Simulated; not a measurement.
Reactions of C₂H₇NSSi, SMILES `NC=C[SiH2]S`.

Program: an electronic-structure code. Geometries: PBE0-D4/def2-TZVP. ΔE: electronic, gas phase. CCSD(T)/CBS adds triple-zeta CCSD(T) − MP2 to the extrapolated MP2 energy (def2 sets, frozen cores). This one scheme is used for every species, atoms too. For atomizations the MP2-based limit and the directly extrapolated one differ by several kJ/mol either way, and by 10 to 25 for some Ge, Se and Sn compounds, so smaller differences from it don't rank the levels. Double bonds are as drawn, so ΔE can hold a change between cis and trans. Functionals use def2-TZVPP. Open shells (•) are unrestricted, without spin–orbit coupling. Spin–orbit coupling would lower the free atoms: a little for C, S, Si. Elements past krypton have def2 core potentials. For I outer-core shells are correlated without core-valence functions, so the limit isn't a true one: a few kJ/mol of doubt a bond, and 10 to 20 or more in all where bonds break to atoms. Each species was taken in one conformer, which may not be the lowest.

```
                                      reaction  B2PLYP (eV)  PBE-D4 (eV)  HF/CBS(def2) (eV)  CCSD(T)/CBS(def2) (eV)
     `N/C=C/[SiH2]S` + H₂ → `C=C[SiH2]S` + NH₃        -0.48        -0.31              -0.66                   -0.54
`N/C=C/[SiH2]S` + HCl → `N/C=C/[SiH2]Cl` + H₂S        -0.47        -0.39              -0.55                   -0.43
   `N/C=C/[SiH2]S` + H₂ → `N/C=C/[SiH3]` + H₂S         0.40         0.51               0.23                    0.46
  `N/C=C/[SiH2]S` + HI → `N/C=C\[SiH2]I` + H₂S        -0.29        -0.33              -0.26                   -0.35
        `N/C=C/[SiH2]S` → `N/C=C\S` + `[SiH2]`         3.51         3.55               3.43                    3.57
 `N/C=C/[SiH2]S` + H₂S → `N/C=C\S` + `[SiH3]S`         0.54         0.50               0.58                    0.56
 `N/C=C/[SiH2]S` + H–F → `N/C=C\F` + `[SiH3]S`         0.99         1.00               0.85                    1.11
 `N/C=C/[SiH2]S` → 2 C• + 7 H• + N• + S• + Si•        44.38        45.84              32.26                   44.85
```

Largest T1 diagnostic: 0.014, for `[SiH2]`.

Wall times of runs on species here (2 to 12 atoms): PBE-D4/def2-TZVPP single point (15 runs), 0.1 to 3.9 s each; PBE0-D4/def2-TZVPP single point (15 runs), 0.05 to 4.7 s each; PBE0-D4/def2-TZVP relaxation (15 runs), 0.15 to 46 s each; PBE0-D4/def2-TZVP vibrational analysis (13 runs), 0.15 s to 3.6 min each; CCSD(T)/def2-TZVPP single point (15 runs), 0.1 s to 7.1 min each. They ran on 2 to 4 threads of various AMD EPYC and Arm Neoverse processors (where recorded). Some hosts were shared, so the times are rough. The program was a development build.
